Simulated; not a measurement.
Te3+, 49 electrons, occupied as [Kr] 4d10 5s2 5p0.75 5d0.25 (fractional occupations, a model configuration).

Calculated with a radial shooting solver on a logarithmic mesh with Libxc functionals: scalar-relativistic Kohn-Sham, XLYP, spin-polarised, spherical densities, point nucleus; open shells are filled with parallel spins first (spin-orbit coupling, left out, can overturn this in heavy ions).

Energy parts (hartree):
part                        energy
total                  -6793.60009
kinetic                 7118.63390
electron-nucleus      -16376.36056
Hartree                 2639.96538
exchange-correlation    -175.83881

Orbitals (lengths in bohr, moments of r in powers of bohr; r(90%) holds 90 % of the orbital's charge):
orbital  occ.  eigenvalue (hartree)      <r>  r(90%)
1s up       1             -1163.816  0.02781  0.0500
1s down     1             -1163.815  0.02781  0.0500
2s up       1             -179.4588   0.1198   0.185
2s down     1             -179.4580   0.1198   0.185
2p up       3             -161.2259   0.1047   0.170
2p down     3             -161.2248   0.1047   0.170
3s up       1             -36.63589   0.3222   0.473
3s down     1             -36.63484   0.3222   0.473
3p up       3             -30.71042   0.3203   0.481
3p down     3             -30.70922   0.3203   0.481
3d up       5             -21.74915   0.2968   0.467
3d down     5             -21.74793   0.2968   0.467
4s up       1              -7.19281   0.7640    1.10
4s down     1              -7.18995   0.7640    1.10
4p up       3              -5.35487   0.8201    1.20
4p down     3              -5.35188   0.8199    1.20
4d up       5              -2.67664   0.9654    1.48
4d down     5              -2.67177   0.9633    1.47
5s up       1              -1.59934    1.919    2.75
5s down     1              -1.57249    1.916    2.76
5p up    0.75              -1.19121    2.225    3.22
5p down     0              -1.16338    2.236    3.25
5d up    0.25              -0.68110    3.087    4.51
5d down     0              -0.66255    3.133    4.56

The highest occupied level is 5d up at -18.534 eV. The configuration is held as typed, so some empty levels lie below it. The density falls to 0.001 e/bohr^3 at r = 3.73 bohr. Spin moment in Bohr magnetons: 1.

Run time: the calculation behind this took 0.28 s on one thread (processor not recorded).
